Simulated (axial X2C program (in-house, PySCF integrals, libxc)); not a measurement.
RfI: the levels of the configuration d2 s1 p(π)0

Calculated with an axial X2C code built on PySCF integrals: two-component X2C with atomic mean-field Coulomb and Gaunt terms, basis Rf dyall-v3z, I dyall-v3z (cores contracted in-house). Orbitals come from Hartree–Fock averaged over the configuration Rf d2 s1 p(π)0; CI then distributes these electrons over the d, s, p(π) shells of Rf.

R = 2.852 Å (near the minimum of the configuration average).

Lowest levels of this model:

```csv
Ω,energy (cm⁻¹),g∥,μ (D),configuration
3/2,0,2.27,-3.28,85% d1 s2 + 9% d2 s1
1/2,420,0.59,-2.37,80% d1 s2 + 15% d2 s1
5/2,4708,6.01,-3.25,82% d1 s2 + 12% d2 s1
3/2,5977,3.68,-3.42,80% d1 s2 + 15% d2 s1
1/2,6898,1.24,-3.10,78% d1 s2 + 17% d2 s1
3/2,9626,1.12,-2.89,97% d2 s1
5/2,11297,5.03,-2.61,96% d2 s1
1/2,11526,0.40,-2.27,92% d2 s1 + 6% d1 s2
3/2,12792,3.12,-3.06,96% d2 s1
1/2,13800,1.27,-2.69,96% d2 s1
7/2,14229,8.49,-2.73,98% d2 s1
5/2,15211,6.44,-3.22,99% d2 s1
9/2,17734,11.90,-3.64,99% d2 s1
5/2,19304,6.34,-3.71,99% d2 s1
7/2,19349,9.21,-3.33,99% d2 s1
```

g∥ is the magnitude of 2⟨Lz + ge Sz⟩ for the +Ω component. μ is positive if the I end is positive.

Task: From Ω and g∥ of the lowest level, whose 2⟨Lz + ge Sz⟩ is positive, find ⟨Sz⟩ and ⟨Lz⟩ (ge = 2.0023).

Result: Ω = ⟨Lz⟩ + ⟨Sz⟩ = 3/2 and ⟨Lz⟩ + ge⟨Sz⟩ = 1.135, so ⟨Sz⟩ = -0.36 and ⟨Lz⟩ = 1.86.

Occupations of the active spinors in the lowest level by ω, shell by shell in order of energy: -5/2: 0.01; -3/2: 0.00 0.01 0.00; -1/2: 0.06 0.01 0.92 0.00; 1/2: 0.08 0.02 0.88 0.00; 3/2: 0.96 0.02 0.01; 5/2: 0.02. The leading determinant has weight 0.85 among 82.

This point took 9.2 s on 1 thread of Arm Neoverse N1, with other jobs on the host.

Dynamic correlation is missing, so gaps between terms are too wide and other configurations may lie lower; the lowest level listed is that of this model, not necessarily the ground state. The lowest levels belong to d1 s2, not to the averaged configuration, so orbitals and distance suit them less well. For d shells the ligand-field splittings (σ, π, δ) and their order can be off by a thousand cm⁻¹ or more. At most 4 roots were kept for each Ω > 0 (twice that for Ω = 0) within 3.2 eV of the lowest, so higher up levels can be missing between those listed; levels with Ω > 0 are doubly degenerate and listed once, Ω = 0 levels singly. Some active spinors are only partly of the character that their shell is named for, so the shell names and counts are nominal. States that fill the shells left empty in the average are placed too high.
